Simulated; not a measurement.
Values are calculated unless marked as measured or tabulated.
Species: Au. Configuration: [Kr] 4d10 4f14 5s2 5p5.75 5d10 6s1.25 (fractional occupations, a model configuration).

Code: a radial shooting solver on a logarithmic mesh with Libxc functionals. Model: scalar-relativistic Kohn-Sham, OLYP, spin-polarised, spherical densities, point nucleus; open shells are filled with parallel spins first (spin-orbit coupling, left out, can overturn this in heavy ions).

Energy parts (Ry):
total: -38036.1369
kinetic: 42568.1351
electron-nucleus: -94648.2079
Hartree: 14782.2660
exchange-correlation: -738.3302

Orbitals (lengths in bohr, moments of r in powers of bohr; r(max) is where P^2 peaks; r(90%) holds 90 % of the orbital's charge):
orbital  occ.  eigenvalue (Ry)       <r^4>   r(max)  r(90%)
1s up       1        -5937.395   4.243e-07  0.01041  0.0308
1s down     1        -5937.391   4.243e-07  0.01041  0.0308
2s up       1        -1048.192  0.00006218  0.06016   0.110
2s down     1        -1048.190  0.00006218  0.06016   0.110
2p up       3        -906.1555  0.00005050  0.04982   0.105
2p down     3        -906.1528  0.00005050  0.04982   0.105
3s up       1        -247.5597    0.002248   0.1696   0.270
3s down     1        -247.5575    0.002248   0.1696   0.270
3p up       3        -206.3682    0.002472   0.1690   0.277
3p down     3        -206.3658    0.002472   0.1690   0.277
3d up       5        -162.4560    0.001898   0.1375   0.260
3d down     5        -162.4537    0.001898   0.1375   0.260
4s up       1        -53.81946     0.05037   0.3825   0.583
4s down     1        -53.81607     0.05036   0.3825   0.583
4p up       3        -40.31027     0.06740   0.4027   0.628
4p down     3        -40.30652     0.06738   0.4027   0.628
4d up       5        -24.11644     0.09316   0.4101   0.683
4d down     5        -24.11177     0.09309   0.4101   0.683
4f up       7         -6.11659      0.1849   0.3748   0.799
4f down     7         -6.11007      0.1845   0.3748   0.798
5s up       1         -8.06514       1.343   0.8469    1.32
5s down     1         -8.04600       1.343   0.8470    1.32
5p up       3         -4.48089       2.556   0.9513    1.55
5p down  2.75         -4.46234       2.546   0.9515    1.55
5d up       5         -0.56223       19.21    1.208    2.51
5d down     5         -0.53498       19.15    1.207    2.49
6s up       1         -0.43706       151.0    2.288    4.30
6s down  0.25         -0.39447       179.5    2.283    4.51

The highest occupied level is 6s down at -5.367 eV. Spin moment in Bohr magnetons: 1. The density falls to 0.001 e/bohr^3 at r = 4.28 bohr.

The calculation behind this took 0.46 s (wall time) on one thread of Arm Neoverse N1. The host was shared, so the time is rough.
